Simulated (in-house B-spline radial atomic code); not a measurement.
**Hs²⁺: [Kr] (4d3/2)3 (4d5/2)5 4f14 5s2 5p6 5d10 5f14 6s2 6p6 6d6 7s2 (with a hole in an inner shell)**

Level of theory: Dirac-Kohn-Sham LDA VWN5, spherical fractional occupations, Fermi nucleus of rms radius 5.96664 fm; calculated with a B-spline radial code for spherical atoms.

Effective charges: Z_r = [3n² - l(l+1)]/(2<r>) from the radius, Z_e = n√(-2ε) from the energy, and Slater's rules. Values are occupation-weighted means over j. An effective charge above Z reflects the relativistic contraction of the inner shells.

| shell | electrons | ε (eV) | <r> (bohr) | Z_r | Z_e | Slater |
| --- | --- | --- | --- | --- | --- | --- |
| 1s | 2 | -173470 | 0.01053 | 142.47 | 112.92 | 107.70 |
| 2s | 2 | -34723 | 0.04321 | 138.85 | 101.04 | 103.85 |
| 2p | 6 | -27902 | 0.04232 | 118.14 | 90.57 | 103.85 |
| 3s | 2 | -9275.2 | 0.1139 | 118.54 | 78.33 | 96.75 |
| 3p | 6 | -7408.8 | 0.1206 | 103.62 | 70.01 | 96.75 |
| 3d | 10 | -5759.6 | 0.1131 | 92.80 | 61.72 | 86.85 |
| 4s | 2 | -2647.7 | 0.2439 | 98.38 | 55.80 | 80.25 |
| 4p | 6 | -2027.9 | 0.267 | 86.14 | 48.83 | 80.25 |
| 4d | 8 | -1420.5 | 0.2791 | 75.24 | 40.87 | 69.55 |
| 4f | 14 | -913.51 | 0.2654 | 67.83 | 32.78 | 59.45 |
| 5s | 2 | -689.48 | 0.4819 | 77.82 | 35.59 | 52.05 |
| 5p | 6 | -477.66 | 0.5452 | 66.95 | 29.63 | 52.05 |
| 5d | 10 | -262.32 | 0.6227 | 55.41 | 21.95 | 38.85 |
| 6s | 2 | -136.24 | 0.9984 | 54.09 | 18.99 | 20.35 |
| 5f | 14 | -81.819 | 0.7547 | 41.74 | 12.26 | 27.45 |
| 6p | 6 | -79.605 | 1.22 | 43.43 | 14.51 | 20.35 |
| 6d | 6 | -27.694 | 1.74 | 29.32 | 8.56 | 8.25 |
| 7s | 2 | -26.222 | 2.373 | 30.97 | 9.72 | 5.75 |

The least bound orbital is 7s1/2 at -26.22 eV, and it is also the most diffuse (<r> = 2.373 bohr). The part-filled 4d shell lies below the filled 7s shell in orbital energy.

For the 1s electron the small component carries 18.7 % of the norm, the zero-frequency Breit interaction raises the level by 914.9 eV, self-energy by 702 eV, and vacuum polarisation lowers it by 229.4 eV.

Cost: the run behind this took 1.4 s on one thread (processor not recorded).
